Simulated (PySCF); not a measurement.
## Substituent effects on chemical shifts

Parent skeleton `[CH3:1][NH:2][CH:3]([CH3:4])[SiH2:5][CH3:6]`; one hydrogen on atom 3 is replaced by X. Hydrogens on one atom are averaged.

Theory: geometry: GFN2-xTB, GIAO PBE0/pcSseg-1 shieldings, in PySCF (one computed conformer, one averaged value for each set of equivalent atoms, isolated molecule, non-relativistic).

δ = σ(ref) − σ, references computed at the same level: $^{13}$C (186.93 ppm), $^{29}$Si (349.16 ppm), $^{1}$H (31.72 ppm) vs TMS; NH3 for $^{15}$N (267.73 ppm).

(1) Give δ (ppm) for X = CH2NH2, CH2SiH3, vinyl, allyl, C2H5, CF3, CH=NMe, propynyl, CH3.

(2) Which position responds most, and to which substituents?

Results:

(1) 
```tsv
X	SMILES	C1	N2	C3	C4	Si5	C6	H(C1)	H(C4)	H(Si5)
CH2NH2	CN[C@@](C)(CN)[SiH2]C	28.5	47.8	52.8	21.1	-35.4	-7.6	2.45	1.13	4.02
CH2SiH3	CN[C@@](C)(C[SiH3])[SiH2]C	27.9	66.2	44.8	22.2	-35.5	-9.5	2.52	1.17	4.06
vinyl	C=C[C@](C)(NC)[SiH2]C	32.2	61.9	52.7	21.3	-24.1	-9.7	2.54	1.40	3.95
allyl	C=CC[C@@](C)(NC)[SiH2]C	28.6	61.7	46.3	22.6	-32.4	-11.0	2.51	1.31	3.86
C2H5	CC[C@@](C)(NC)[SiH2]C	27.1	51.8	48.2	25.4	-31.2	-9.6	2.42	1.16	3.95
CF3	CN[C@@](C)([SiH2]C)C(F)(F)F	32.5	49.7	53.0	16.9	-28.5	-8.4	2.67	1.44	4.01
CH=NMe	C/N=C\[C@@](C)(NC)[SiH2]C	33.1	66.4	54.4	23.3	-37.5	-9.0	2.65	1.61	4.07
propynyl	CC#C[C@@](C)(NC)[SiH2]C	31.2	63.6	40.4	22.5	-26.9	-9.5	2.58	1.32	4.06
CH3	CNC(C)(C)[SiH2]C	28.9	58.5	43.6	24.0	-28.2	-9.9	2.53	1.20	3.92
```

(2) N2: from 47.8 ppm with CH2NH2 to 66.4 ppm with CH=NMe.

Experimental scales use liquid or dissolved standards, which lie at an offset from isolated NH3 (liquid NH3: subtract about 20 ppm).

Time and hardware: 9 timed runs behind this (PBE0/pcSseg-1 NMR shielding; inputs of 22 to 26 atoms) took 55 s to 2 min of wall time each (median 81 s), on one thread of Arm Neoverse N1 or Arm Neoverse V1. The hosts were shared, so the times are rough.
